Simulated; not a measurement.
All-electron atom: the samarium ion Sm+ in [Xe] 4f6 6s1.

All-electron calculation, Dirac Kohn-Sham, exchange-only B88, spin-unpolarised, spherical densities, finite nucleus; open shells fill j = l - 1/2 first; Fermi nuclear charge, rms radius 5.0819 fm. Program: a radial shooting solver on a logarithmic mesh with Libxc functionals.

Energy parts (eV):
| part | energy |
|---|---|
| total | -283849.29 |
| kinetic | 307832.82 |
| electron-nucleus | -695272.43 |
| Hartree | 109952.59 |
| exchange | -6362.27 |

Orbitals (lengths in bohr, moments of r in powers of bohr):
orbital  occ.  eigenvalue (eV)      <r^4>      <r>  small-component weight
1s1/2       2        -46636.58  1.317e-06  0.02274                5.31e-02
2s1/2       2        -7621.251  0.0002113  0.09649                1.17e-02
2p1/2       2        -7225.056  0.0001314  0.08072                1.17e-02
2p3/2       4        -6621.977  0.0001695  0.08735                1.09e-02
3s1/2       2        -1672.996   0.008333   0.2546                3.66e-03
3p1/2       2        -1502.335   0.007629   0.2442                3.60e-03
3p3/2       4        -1380.244   0.009235   0.2569                3.38e-03
3d3/2       4        -1083.937   0.006798   0.2286                3.26e-03
3d5/2       6        -1057.416   0.007213   0.2326                3.19e-03
4s1/2       2        -336.0194     0.2091   0.5792                1.15e-03
4p1/2       2        -270.5912     0.2408   0.5933                1.08e-03
4p3/2       4        -243.7737     0.2913   0.6224                9.99e-04
4d3/2       4        -136.0720     0.4320   0.6652                8.39e-04
4d5/2       6        -131.2849     0.4597   0.6755                8.18e-04
4f5/2       6          -7.5532      7.483    1.010                4.34e-04
4f7/2       0          -7.0170      8.593    1.031                4.24e-04
5s1/2       2         -48.1726      7.523    1.412                2.40e-04
5p1/2       2         -30.7053      13.20    1.597                1.87e-04
5p3/2       4         -27.1823      16.85    1.694                1.67e-04
5d3/2       0          -6.5332      199.0    2.889                5.81e-05
5d5/2       0          -6.3196      220.3    2.965                5.50e-05
6s1/2       1          -7.8699      477.7    3.974                3.08e-05
6p1/2       0          -5.0880       1207    4.984                1.95e-05
6p3/2       0          -4.7909       1453    5.232                1.80e-05

The highest occupied level is 4f5/2 at -7.553 eV. The density falls to 0.001 e/bohr^3 at r = 4.56 bohr.

Cost: the calculation behind this took 0.17 s of wall time on one thread of Arm Neoverse V2. The host was shared, so the time is rough.
